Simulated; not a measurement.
Reaction (SMILES): [Cl][K] → [Cl][K] as doublet, charge -1 (an electron is taken up)

Wanted: adiabatic electron affinity (0 K, with zero-point energies), in eV. Positive where the reaction releases energy. Conventions: no spin-orbit coupling; non-relativistic; UHF or UKS for open shells. Ab initio and DFT rows: single points at B3LYP-D3(BJ) geometries, with unscaled harmonic terms from B3LYP/6-31G* (LANL2DZ past Ar) at its own minima. The spin state of an ion or metal species was assumed, not searched.

| species | coefficient | E at B3LYP/STO-3G, Eh | E at B3LYP/def2-TZVPD, Eh | zero-point energy, kcal/mol |
|---|---|---|---|---|
| [Cl][K] | +1 | -1049.03004 | -1060.24661 | 0.37 |
| [Cl][K] as doublet, charge -1 | -1 | -1048.92343 | -1060.27151 | 0.26 |

 1 Eh = 27.2114 eV and 1 eV = 23.0605 kcal/mol.

Task: Compute it at each level from the table.

Result: 
- B3LYP/STO-3G: the sum of coefficient times E is -0.10661 Eh, or -2.901 eV; the thermal terms add 0.005. Result: -2.90 eV.
- B3LYP/def2-TZVPD: the sum of coefficient times E is 0.02490 Eh, or 0.678 eV; the thermal terms add 0.005. Result: 0.68 eV.
